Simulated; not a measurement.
Values are calculated unless marked as measured or tabulated.
Species: Og I. Configuration: [Rn] 5f14 6d9 7s2 7p6 6f1 (a chosen configuration; the ground configuration is not known).

Code: a radial shooting solver on a logarithmic mesh with Libxc functionals. Model: scalar-relativistic Kohn-Sham, LDA (Slater exchange, Perdew-Wang correlation), spin-polarised, spherical densities, finite nucleus; open shells are filled with parallel spins first (spin-orbit coupling, left out, can overturn this in heavy ions); Fermi nuclear charge, rms radius 6.14 fm (estimated from 0.836 A^(1/3) + 0.57 fm).

Energy parts (hartree):
part                        energy
total                  -54129.6678
kinetic                 75492.7955
electron-nucleus      -147669.5356
Hartree                 18777.2086
exchange-correlation     -730.1363

Orbitals (lengths in bohr, moments of r in powers of bohr; r(max) is where P^2 peaks):
| orbital | occ. | eigenvalue (hartree) | r(max) |
|---|---|---|---|
| 1s up | 1 | -8178.211 | 0.004494 |
| 1s down | 1 | -8178.211 | 0.004494 |
| 2s up | 1 | -1712.650 | 0.03070 |
| 2s down | 1 | -1712.647 | 0.03070 |
| 2p up | 3 | -1232.738 | 0.02961 |
| 2p down | 3 | -1232.735 | 0.02961 |
| 3s up | 1 | -465.8207 | 0.09004 |
| 3s down | 1 | -465.8193 | 0.09004 |
| 3p up | 3 | -338.7843 | 0.1007 |
| 3p down | 3 | -338.7828 | 0.1007 |
| 3d up | 5 | -270.2265 | 0.08394 |
| 3d down | 5 | -270.2245 | 0.08394 |
| 4s up | 1 | -137.5122 | 0.2001 |
| 4s down | 1 | -137.5099 | 0.2001 |
| 4p up | 3 | -96.51001 | 0.2292 |
| 4p down | 3 | -96.50786 | 0.2292 |
| 4d up | 5 | -70.51724 | 0.2325 |
| 4d down | 5 | -70.51480 | 0.2325 |
| 4f up | 7 | -47.48418 | 0.1948 |
| 4f down | 7 | -47.48186 | 0.1948 |
| 5s up | 1 | -38.40751 | 0.3960 |
| 5s down | 1 | -38.40310 | 0.3960 |
| 5p up | 3 | -24.51690 | 0.4618 |
| 5p down | 3 | -24.51260 | 0.4618 |
| 5d up | 5 | -14.83289 | 0.5063 |
| 5d down | 5 | -14.82816 | 0.5063 |
| 5f up | 7 | -6.13863 | 0.5455 |
| 5f down | 7 | -6.13188 | 0.5455 |
| 6s up | 1 | -8.60561 | 0.7666 |
| 6s down | 1 | -8.59212 | 0.7663 |
| 6p up | 3 | -4.55188 | 0.9334 |
| 6p down | 3 | -4.53052 | 0.9327 |
| 6d up | 5 | -1.72723 | 1.141 |
| 6d down | 4 | -1.70421 | 1.140 |
| 6f up | 1 | -0.01673 | 15.52 |
| 6f down | 0 | -0.01215 | 16.40 |
| 7s up | 1 | -1.36257 | 1.593 |
| 7s down | 1 | -1.34761 | 1.596 |
| 7p up | 3 | -0.52402 | 2.161 |
| 7p down | 3 | -0.51847 | 2.169 |

The highest occupied level is 6f up at -0.455 eV. Summed over all electrons, <r^2> = 384.8 bohr^2, which gives a Langevin (diamagnetic) susceptibility term of -305 x 10^-6 cm^3/mol. Spin moment in Bohr magnetons: 2. The electron density at the nucleus is 7.147e+07 e/bohr^3 (large components only). The density falls to 0.001 e/bohr^3 at r = 4.46 bohr.

Time and hardware: the run behind this needed 0.42 s of wall time on one thread (processor not recorded).
